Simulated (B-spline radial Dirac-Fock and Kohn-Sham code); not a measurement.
Model: Dirac-Fock ΔSCF + Breit + QED. Program: a radial B-spline solver. Correlation and solid-state effects are left out.

Question: An atom or ion in its tabulated ground configuration has these computed binding energies (the last is its least bound level). Which is it?

| level | binding energy (eV) |
| --- | --- |
| K | 70341.3 |
| L2 | 12367.6 |
| L3 | 11031.2 |
| M4 | 2697.9 |
| M5 | 2635.4 |
| N3 | 1176.1 |
| N6,7 | 776.8 |

Answer: W²⁵⁺: Z = 74 with 49 electrons, [Kr] 4d10 4f3. The hydrogen-like estimate √(E/Ry) = 71.9 for the K level lies 2.1 below Z (screening lowers it, relativity raises it); the outermost level, at 776.8 eV, fixes the charge.

Question: An atom or ion in its tabulated ground configuration has these computed binding energies (the last is its least bound level). Which is it?

| level | binding energy (eV) |
| --- | --- |
| 1s | 153616.3 |
| 2s | 38032.7 |
| 2p | 33371.3 |

Answer: Fm⁹²⁺: Z = 100 with 8 electrons, [He] 2s2 2p4. The hydrogen-like estimate √(E/Ry) = 106.3 for the K level lies 6.3 above Z (screening lowers it, relativity raises it); the outermost level, at 33371.3 eV, fixes the charge.

Question: An atom or ion in its tabulated ground configuration has these computed binding energies (the last is its least bound level). Which is it?

```
level  binding energy (eV)
2p1/2               5345.9
2p3/2               5182.0
   3s               2248.1
```

Answer: Pd³⁵⁺: Z = 46 with 11 electrons, [Ne] 3s1.

Question: Identify the element and charge state from the binding energies below (tabulated ground configuration; the least bound level is included).

```
level  binding energy (eV)
   1s              64009.8
   2s              13101.3
2p1/2              12603.3
2p3/2              11557.8
3p1/2               4537.2
3p3/2               4289.9
   3d               3950.3
```

Answer: Yb⁴⁶⁺: Z = 70 with 24 electrons, [Ar] 3d6. The hydrogen-like estimate √(E/Ry) = 68.6 for the K level lies 1.4 below Z (screening lowers it, relativity raises it); the outermost level, at 3950.3 eV, fixes the charge.
